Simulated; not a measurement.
The gradient vanishes at this geometry of BH3Si (point group Cs).

```xyz
5

Si     1.2328    -0.0665     1.0691
B     -0.3493     0.0022     0.0553
H      0.8784     0.0150    -0.5776
H     -0.8950    -1.0104    -0.3216
H     -0.8669     1.0598    -0.2252
```
Charge 0, spin multiplicity 1.

A frequency calculation with PBE-D3(BJ)/def2-TZVP, restricted as run follows. What does it show?

First-order saddle, 302i cm⁻¹. Harmonic wavenumbers (cm⁻¹): 302i, 693, 762, 984, 987, 1209, 1673, 2470, 2538. The lowest imaginary mode moves mainly H4, H5. Stepping along it and relaxing lowers the energy by 9.47 kcal/mol: it rearranges (formed Si1–H5), and the point group is then Cs (minimum). The finite-difference Hessian keeps the D3 coordination weights fixed.
